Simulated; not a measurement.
## What each rung costs, and what it gives

Saddle point of CH₇AlN₂, closed shell (CH₇AlN₂ ([CH3][Al]([NH2])[NH2]) → CH₄AlN ([CH3][Al][NH]) + NH₃ (still joined by a long Al–N bond); bonds formed: N2–H4; bonds broken: N3–H4; bonds weakened to dative contacts: Al1–N2), PBE0-D4/def2-TZVP structure:

Al1  (-0.240, -0.321, 0.100)
N2  (1.309, 0.188, -0.987)
N3  (0.036, -1.864, -0.571)
H4  (1.086, -0.965, -1.146)
C5  (-1.180, 0.962, 1.221)
H6  (1.214, 0.744, -1.827)
H7  (2.212, 0.378, -0.574)
H8  (-0.325, -2.801, -0.556)
H9  (-1.650, 1.743, 0.616)
H10  (-0.497, 1.458, 1.916)
H11  (-1.964, 0.478, 1.808)
(Å)

Barriers are electronic and count from the start structure reached by relaxing down the imaginary mode.

Computed with an electronic-structure code (basis: as named in each row); correlated methods freeze the cores. B3LYP uses VWN-RPA correlation. Extrapolation: Hartree–Fock as exp(−7.88 √X), correlation as X^−2.97.

Times are rough, for one single point on 4 threads of a shared host (Intel Xeon).

The estimate by CCSD(T) at an estimated basis limit (MP2 extrapolated from triple and quadruple zeta, plus CCSD(T) − MP2 in triple zeta) is 57.88 kcal/mol.

| method | basis | time (s) | barrier (kcal/mol) | method less estimate |
| --- | --- | --- | --- | --- |
| HF | STO-3G | under 1 | 100.92 | 43.03 |
| PBE-D4 | STO-3G | under 1 | 56.21 | -1.67 |
| SPW92 | def2-SVP | 1 | 42.39 | -15.49 |
| B3LYP-D4 | 6-31G | 2 | 53.39 | -4.49 |
| PBE-D4 | def2-SVP | 2 | 46.72 | -11.17 |
| PBE0-D4 | def2-SVP | 2 | 52.72 | -5.17 |
| SPW92 | def2-TZVPP | 2 | 45.85 | -12.04 |
| PBE-D4 | def2-TZVPP | 3 | 49.95 | -7.93 |
| BLYP-D4 | def2-TZVPP | 4 | 52.83 | -5.05 |
| B3LYP-D4 | def2-TZVPP | 4 | 56.93 | -0.96 |
| BHLYP-D4 | def2-TZVPP | 4 | 62.81 | 4.93 |
| PBE0-D4 | def2-TZVPP | 5 | 55.26 | -2.62 |
| wB97M-V | def2-SVP | 5 | 55.14 | -2.74 |
| r2SCAN-D4 | def2-TZVPP | 6 | 54.65 | -3.23 |
| CCSD(T) | def2-SVP | 6 | 55.46 | -2.43 |
| CAM-B3LYP-D4 | def2-TZVPP | 6 | 58.87 | 0.98 |
| r2SCAN0-D4 | def2-TZVPP | 7 | 58.05 | 0.17 |
| B2PLYP | def2-TZVPP | 10 | 56.86 | -1.02 |
| PBE-QIDH | def2-TZVPP | 10 | 57.67 | -0.21 |
| B97M-V | def2-TZVPP | 10 | 58.28 | 0.40 |
| wB97X-V | def2-TZVPP | 10 | 59.27 | 1.39 |
| wB97M-V | def2-TZVPP | 10 | 58.02 | 0.14 |
| RPA on PBE | def2-TZVPP | 13 | 56.53 | -1.36 |
| MP2 | def2-QZVPP | 34 | 56.35 | -1.53 |
| CCSD(T) | def2-TZVPP | 88 | 57.61 | -0.27 |

All methods are single points on the PBE0-D4 structures.

T1 diagnostic: at most 0.018.

Labels in which every atom is bracketed show which atoms are joined, not bond orders.
